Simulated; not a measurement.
All-electron atom: Tc IV in [Kr] 4d3 4f1 (not the ground configuration). Method: scalar-relativistic Kohn-Sham, exchange-only PBE, spin-polarised, spherical densities, finite nucleus; open shells are filled with parallel spins first (spin-orbit coupling, left out, can overturn this in heavy ions); Fermi nuclear charge, rms radius 4.4112 fm; computed with a radial shooting solver on a logarithmic mesh with Libxc functionals.

Radial electron density D(r) = 4 pi r^2 rho(r):

```
   r/bohr * D(r) (the largest magnitude, 67.6, reaches the edge; | marks zero)
 0.001344 |*
 0.001565 | *
 0.001807 | *
 0.002087 |  *
 0.002429 |   *
 0.002806 |   *
  0.00324 |     *
 0.003772 |      *
 0.004356 |        *
 0.005031 |          *
 0.005857 |             *
 0.006764 |                *
 0.007874 |                   *
 0.009094 |                       *
   0.0105 |                           *
  0.01223 |                                *
  0.01412 |                                   *
  0.01631 |                                       *
  0.01898 |                                          *
  0.02192 |                                           *
  0.02532 |                                           *
  0.02948 |                                          *
  0.03404 |                                        *
  0.03932 |                                      *
  0.04577 |                                     *
  0.05286 |                                     *
  0.06104 |                                       *
  0.07107 |                                            *
  0.08207 |                                                 *
  0.09478 |                                                     *
   0.1103 |                                                      *
   0.1274 |                                                   *
   0.1484 |                                             *
   0.1713 |                                      *
   0.1979 |                                  *
   0.2304 |                                  *
    0.266 |                                      *
   0.3072 |                                         *
   0.3577 |                                         *
   0.4131 |                                   *
    0.477 |                           *
   0.5554 |                 *
   0.6414 |            *
   0.7407 |         *
   0.8623 |         *
   0.9959 |         *
     1.15 |        *
    1.339 |      *
    1.546 |    *
    1.786 |  *
    2.079 |*
    2.401 |*
    2.795 *
    3.228 *
    3.728 *
     4.34 *
    5.012 *
    5.788 *
    6.739 *
    7.782 *
    8.988 *
    10.46 *
```

D(r) has 4 maxima, at r = 0.0241, 0.106, 0.330, 0.942 bohr, and minima at 0.0480, 0.213, 0.809 bohr, inside which lie 2.02, 11.10, 29.36 electrons.

Timing: the calculation behind this took 0.22 s on one thread (processor not recorded).
